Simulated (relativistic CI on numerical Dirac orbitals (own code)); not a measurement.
Th LXXIV: computed level list

Method of calculation: Dirac-Coulomb-Breit CI, orbitals from a KLI potential per configuration, model QED, unscaled Slater integrals (own radial code, finite nucleus).

Configuration list (outside the closed core [Ne]): 3s2 3p5, 3s2 3p4 3d, 3s 3p6, 3s 3p5 3d, 3s 3p4 3d2, 3p6 3d, 3s2 3p3 3d 4p, 3s2 3p4 4s, 3s 3p4 3d 4s, 3p6 4s, 3s2 3p4 4p, 3p6 4p, 3s2 3p3 3d2, 3s2 3p2 3d3, 3s 3p3 3d3, 3s2 3p2 3d2 4s, 3s2 3p2 3d2 4p. Double excitations out of closed p, d and f shells are left out; levels of such configurations are missing from the list, as are those of other unlisted configurations, and high levels can miss mixing partners.

The lowest level is 3s2 3p5 2P°_3/2, with 99 % of that term; Hund's rules for 3s2 3p5 give 2P° with J = 3/2, in agreement.

```tsv
No.	Configuration	Term	J	E (eV)	%	Next component (%)	Lifetime (s)
1	3s2 3p5	2P°	3/2	0.00	99		
2	3s2 3p4 3d	2D	3/2	304.24	34	34 4D	2.07e-10
3	3s2 3p4 3d	4D	5/2	313.19	33	27 2F	8.49e-11
4	3s2 3p4 3d	4P	1/2	314.11	52	25 2P	2.55e-11
5	3s2 3p4 3d	2F	7/2	315.70	37	29 2G	1.27e-02
6	3s2 3p4 3d	2D	3/2	342.07	64	19 4F	1.63e-10
7	3s2 3p4 3d	2F	7/2	502.03	49	41 4D	2.54e-08
8	3s2 3p4 3d	4F	9/2	504.15	67	32 2G	2.63e-08
9	3s2 3p4 3d	2P	1/2	515.86	62	21 2S	3.20e-12
10	3s2 3p4 3d	2D	5/2	542.29	56	21 4P	1.26e-09
11	3s2 3p4 3d	2P	3/2	551.03	44	33 2D	7.43e-13
12	3s2 3p4 3d	2D	5/2	556.28	62	18 4D	5.32e-13
13	3s2 3p3 3d2	4F°	3/2	628.35	28	25 2D°	3.32e-11
14	3s2 3p3 3d2	2F°	5/2	637.08	24	23 4F°	2.37e-11
15	3s2 3p3 3d2	4D°	1/2	637.79	48	28 2P°	1.39e-11
16	3s2 3p3 3d2	2G°	7/2	638.29	26	21 2F°	5.18e-11
17	3s2 3p3 3d2	2P°	3/2	671.51	23	20 2D°	2.56e-11
18	3s2 3p3 3d2	4G°	9/2	821.95	33	16 6F°	5.19e-11
19	3s2 3p3 3d2	2F°	7/2	828.40	22	21 4F°	8.52e-12
20	3s2 3p3 3d2	4D°	3/2	842.78	34	18 2D°	1.68e-12
21	3s2 3p3 3d2	4P°	1/2	843.26	42	22 2S°	1.87e-12
22	3s2 3p3 3d2	2F°	5/2	843.52	24	18 4D°	1.64e-12
23	3s2 3p3 3d2	4D°	5/2	844.27	27	19 4P°	7.04e-12
24	3s2 3p3 3d2	2H°	11/2	844.95	41	32 4G°	1.22e-10
25	3s2 3p3 3d2	2F°	7/2	851.39	30	27 2G°	2.04e-12
26	3s2 3p3 3d2	2G°	7/2	867.14	23	21 2F°	6.61e-13
27	3s2 3p3 3d2	2D°	5/2	867.57	26	20 4F°	6.96e-13
28	3s2 3p3 3d2	2P°	3/2	872.32	24	17 4P°	6.60e-13
29	3s2 3p3 3d2	2G°	9/2	875.52	39	25 2H°	5.82e-13
30	3s2 3p3 3d2	2D°	3/2	883.80	25	25 4F°	8.58e-13
31	3s2 3p3 3d2	2F°	5/2	892.20	46	22 2D°	8.39e-13
32	3s2 3p3 3d2	2P°	1/2	895.59	48	36 4D°	8.60e-13
33	3s2 3p5	2P°	1/2	911.81	99	1 3s2 3p3 3d2 2P°	6.74e-11
34	3s2 3p2 3d3	4F	3/2	973.84	33	25 2D	9.99e-12
35	3s2 3p3 3d2	4G°	11/2	1035.14	42	25 2H°	1.85e-12
36	3s2 3p3 3d2	2D°	5/2	1046.33	30	22 2F°	1.33e-12
37	3s2 3p3 3d2	2F°	7/2	1050.44	31	30 4D°	1.50e-12
38	3s2 3p3 3d2	4F°	9/2	1054.43	41	26 2G°	6.32e-13
39	3s2 3p3 3d2	2P°	1/2	1071.39	48	21 4D°	5.27e-13
40	3s2 3p3 3d2	2F°	7/2	1091.61	33	23 4D°	3.73e-13
41	3s2 3p3 3d2	2D°	5/2	1095.40	30	22 2F°	5.64e-13
42	3s2 3p3 3d2	2P°	3/2	1096.15	32	22 2D°	9.06e-13
43	3s2 3p3 3d2	2P°	3/2	1112.63	31	27 2D°	3.20e-13
44	3s2 3p2 3d3	4F	5/2	1173.55	34	19 6G	1.09e-12
45	3s 3p6	2S	1/2	1175.19	66	12 3s2 3p4 3d 2S	1.64e-13
46	3s2 3p2 3d3	4P	3/2	1181.80	19	17 4F	1.02e-12
47	3s2 3p2 3d3	2H	9/2	1187.14	27	23 2G	9.41e-13
48	3s2 3p2 3d3	2G	7/2	1188.44	26	17 2F	9.51e-13
49	3s2 3p2 3d3	4P	1/2	1189.53	31	23 2P	9.82e-13
50	3s2 3p4 3d	4D	1/2	1202.18	74	12 2P	1.16e-12
51	3s2 3p4 3d	4F	3/2	1214.59	36	30 4D	4.28e-11
52	3s2 3p4 3d	4F	5/2	1223.27	51	36 2F	1.98e-12
53	3s2 3p4 3d	2G	7/2	1224.35	60	25 2F	1.71e-10
54	3s2 3p2 3d3	2D	5/2	1225.16	24	19 2F	8.87e-13
55	3s2 3p4 3d	2D	5/2	1265.81	42	32 2F	6.74e-14
56	3s2 3p4 3d	2P	3/2	1270.56	36	31 2D	6.54e-14
57	3s2 3p4 3d	2P	1/2	1284.37	32	23 3s 3p6 2S	2.79e-14
58	3s2 3p2 3d3	4F	7/2	1385.20	24	12 4G	5.70e-13
59	3s2 3p2 3d3	4F	9/2	1392.23	22	18 2H	5.55e-13
60	3s2 3p2 3d3	4F	3/2	1400.44	22	18 2D	5.09e-13
61	3s2 3p4 3d	4D	7/2	1403.63	46	38 4F	1.14e-10
62	3s2 3p2 3d3	2P	1/2	1404.42	27	25 4P	5.10e-13
63	3s2 3p2 3d3	4P	5/2	1404.77	22	18 2D	5.51e-13
64	3s2 3p2 3d3	2H	11/2	1405.19	37	19 4G	5.35e-13
65	3s2 3p4 3d	2P	3/2	1416.18	49	21 4P	4.99e-11
66	3s2 3p2 3d3	2F	7/2	1418.93	30	21 2G	4.86e-13
67	3s2 3p4 3d	2G	9/2	1419.85	67	32 4F	1.19e-10
68	3s2 3p2 3d3	2F	5/2	1420.53	26	21 2D	4.73e-13
69	3s2 3p4 3d	2F	5/2	1421.30	46	18 4P	1.09e-10
70	3s2 3p4 3d	2D	5/2	1429.78	51	32 4P	8.30e-11
```

Energies count from the lowest computed level; ° marks odd parity; lifetimes are radiative, by E1, M1, E2, M2, E3 decay to levels of this space only.

The mean weight of the leading LS term, summed over parents, in these 70 levels is 40 %, and that of the leading jj configuration (from the same eigenvectors) 98 %, so jj coupling describes them better and the LS labels are nominal.

At this charge energies of transitions that change n are usually good to better than 1 %, and those within a shell (Δn = 0) to a few per cent.

LS names give the leading component of a level, which can be under half, so a name can repeat, a term be missing and a line seem to break the LS rules.

Cost: the run behind this needed 1.3 s of wall time on one thread of Arm Neoverse V2. The host was shared with other jobs.
